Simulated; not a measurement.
Reaction (ligand exchange at a B–C bond): `BC(F)CC` + `[CH2]1[NH][AlH]1` → `B[N]1[CH2][AlH]1` + `CCCF`

Computed with an electronic-structure code on PBE0-D4/def2-TZVP structures; ΔE is electronic, products minus reactants. CCSD(T)/CBS is the MP2 limit (def2-TZVPP, def2-QZVPP) plus CCSD(T) − MP2 in def2-TZVPP, frozen cores. Functionals use def2-TZVPP. B3LYP here is the variant with VWN-RPA as its local correlation; programs differ in this. Each species was taken in one conformer, which may not be the lowest.

| level | ΔE (kJ/mol) | difference from CCSD(T)/CBS |
| --- | --- | --- |
| PBE0-D4 | -150.6 | -1.3 |
| ωB97M-V | -149.8 | -0.5 |
| PBE | -150.6 | -1.3 |
| B3LYP | -155.0 | -5.7 |
| MP2/def2-TZVPP | -156.7 | -7.4 |
| CCSD/def2-TZVPP | -152.3 | -3.0 |
| CCSD(T)/def2-TZVPP | -153.0 | -3.7 |
| SCS-MP2/def2-QZVPP | -154.0 | -4.7 |
| MP2/CBS(def2) | -153.0 | -3.7 |
| CCSD/CBS(def2) | -148.6 | 0.7 |
| CCSD(T)/CBS | -149.3 | 0 |

Largest T1 diagnostic among the species: 0.015.

CCSD(T)/CBS has its own doubt, a few kJ/mol and more with outer-core shells, so smaller differences from it don't rank the levels.

Wall-clock times of runs on species here (7 to 13 atoms): PBE0-D4/def2-TZVPP single point (4 runs), 1.4 to 2.8 s each; PBE0-D4/def2-TZVP vibrational analysis (3 runs), 42 to 92 s each. They ran on 2 to 4 threads of various Arm Neoverse and Intel Xeon processors. The hosts were shared, so the times are rough. The program was a development build.
